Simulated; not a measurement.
Species: Bh1.5+. Configuration: [Rn] 5f14 6d3 7s1 7p1.5 (fractional occupations, a model configuration).

Method: scalar-relativistic Kohn-Sham, PBEsol, spin-unpolarised, spherical densities, finite nucleus; Fermi nuclear charge, rms radius 5.97 fm (estimated from 0.836 A^(1/3) + 0.57 fm); computed with a radial shooting solver on a logarithmic mesh with Libxc functionals.

Energy parts (eV):
| part | energy |
|---|---|
| total | -1128440.50 |
| kinetic | 1438982.00 |
| electron-nucleus | -2956905.46 |
| Hartree | 406226.45 |
| exchange-correlation | -16743.49 |

Orbitals (lengths in bohr, moments of r in powers of bohr):
\begin{tabular}{lrrr}
orbital & occ. & eigenvalue (eV) & <r^2> \\ \hline
1s & 2 & -169830.6 & 0.0001650 \\
2s & 2 & -33825.64 & 0.002414 \\
2p & 6 & -26226.64 & 0.002397 \\
3s & 2 & -8956.113 & 0.01560 \\
3p & 6 & -6913.367 & 0.01808 \\
3d & 10 & -5547.223 & 0.01533 \\
4s & 2 & -2498.305 & 0.06999 \\
4p & 6 & -1835.777 & 0.08635 \\
4d & 10 & -1315.380 & 0.09310 \\
4f & 14 & -813.5789 & 0.08548 \\
5s & 2 & -626.8763 & 0.2756 \\
5p & 6 & -409.4143 & 0.3641 \\
5d & 10 & -224.5626 & 0.4776 \\
6s & 2 & -116.5661 & 1.229 \\
6p & 6 & -62.3433 & 1.940 \\
5f & 14 & -55.2173 & 0.8077 \\
7s & 1 & -21.4512 & 7.243 \\
6d & 3 & -20.8277 & 4.260 \\
7p & 1.5 & -12.0288 & 13.32 \\
\end{tabular}

The highest occupied level is 7p at -12.029 eV. Summed over all electrons, <r^2> = 76.01 bohr^2, which gives a Langevin (diamagnetic) susceptibility term of -60.2 x 10^-6 cm^3/mol. The electron density at the nucleus is 2.563e+07 e/bohr^3 (large components only).

Timing: the calculation behind this took 0.2 s of wall time on one thread of AMD EPYC 7R43. The host was shared with other jobs.
